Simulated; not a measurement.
Reactions of CH6OSeSi (`CO[SiH2][SeH]`).

Gas-phase electronic energies from the program, PBE0-D4/def2-TZVP geometries. CCSD(T)/CBS adds triple-zeta CCSD(T) − MP2 to the extrapolated MP2 energy (def2 sets, frozen cores). This one scheme is used for every species. Functionals use def2-TZVPP. For Ge, Se outer-core shells are correlated without core-valence functions, which leaves a few kJ/mol of doubt a bond. Scalar relativity is left out up to krypton. Each species was taken in one conformer, which may not be the lowest.

| reaction | CCSD(T)/CBS(def2) (kJ/mol) |
| --- | --- |
| `CO[SiH2][SeH]` + `N[SiH3]` → `[SiH3]N[SiH2][SeH]` + CH₃OH | 25 |
| `CO[SiH2][SeH]` + CH₄ → `CO[SiH2]C` + H₂Se | 69 |
| `CO[SiH2][SeH]` + `O[SiH](S)Cl` → `CO[SiH](S)Cl` + `O[SiH2][SeH]` | ? |
| `CO[SiH2][SeH]` + `N[SiH2]C(O)(F)F` → `N[SiH2][SiH2][SeH]` + `COC(O)(F)F` | 85 |
| `CO[SiH2][SeH]` + `[NH2][GeH3]` → `CO[SiH2][NH][GeH3]` + H₂Se | -12 |

(1) Fill in the missing values. (Best estimate.)

Largest T1 diagnostic: 0.012, for `N[SiH2]C(O)(F)F`.

## Answers

(1) The calculation gave: `CO[SiH2][SeH]` + `O[SiH](S)Cl` → `CO[SiH](S)Cl` + `O[SiH2][SeH]`: -1.9 kJ/mol.

Wall-clock times of runs on species here: PBE0-D4/def2-TZVP vibrational analysis (11 runs), 1.7 s to 2.5 min each. They ran on 2 to 4 threads of various AMD EPYC and Arm Neoverse processors (where recorded), plus one NVIDIA H100 GPU for one of the runs. Some shared hosts and GPUs; development build.
